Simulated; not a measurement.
Starting geometry of a relaxation: Ge(OMe)4, ligands placed rigidly round Ge3: square planar.

```xyz
21

C      2.6247    -0.6563     0.7374
O      1.7760     0.0897    -0.1245
Ge     0.0302     0.0897    -0.1245
O      0.0302     1.8331    -0.1245
C     -0.9269     2.6970    -0.7206
O     -1.7146     0.0897    -0.1245
C     -2.5562     0.4257     0.9687
O      0.0302    -1.6601    -0.1245
C      0.8461    -2.4991    -0.9281
H      3.4485    -1.0376     0.1275
H      2.1032    -1.4972     1.2012
H      3.0157     0.0018     1.5187
H     -1.3323     3.3476     0.0566
H     -1.7376     2.1469    -1.1958
H     -0.4193     3.3010    -1.4748
H     -2.2113    -0.0371     1.8934
H     -2.6020     1.5079     1.1047
H     -3.5480     0.0472     0.7166
H      0.8895    -2.1557    -1.9637
H      1.8609    -2.5424    -0.5279
H      0.3928    -3.4918    -0.8913
```
Charge 0, spin multiplicity 1.

Calculation: PBE0/def2-SVP, restricted as run.

After 45 energy evaluations the energy has fallen by 62.3 kcal/mol and the intended bonds are there, in a shape that is tetrahedral. The end point (S4): minimum.

Final geometry:
```xyz
21

C      1.7713    -0.9997     1.8494
O      1.4037     0.0994     1.0514
Ge    -0.0002     0.0004     0.0005
O      0.0179     1.5371    -0.8502
C     -1.0179     1.8651    -1.7442
O     -1.4917    -0.2605     0.8908
C     -1.8588     0.6126     1.9313
O      0.0693    -1.3746    -1.0903
C      1.1054    -1.4781    -2.0365
H      1.9115    -1.9228     1.2586
H      1.0263    -1.2132     2.6370
H      2.7269    -0.7599     2.3403
H     -0.8603     2.9004    -2.0832
H     -2.0162     1.8063    -1.2743
H     -1.0254     1.2110    -2.6349
H     -1.0712     0.7085     2.7002
H     -2.0958     1.6270     1.5628
H     -2.7605     0.2065     2.4147
H      1.1789    -0.5846    -2.6823
H      2.0914    -1.6337    -1.5626
H      0.8952    -2.3472    -2.6785
```

Another start of this set ends 2.04 kcal/mol lower at this level (tetrahedral; that end against this one: another conformation or arrangement; S4). Bonds are judged by distance (1.2 times the sum of covalent radii, 1.32 for bridging hydrogen, 1.5 where pieces are held stiffly; atoms across a flat four-ring of two O, N, S or halogen bridges, and doubly bridged s-block atoms, are not joined).
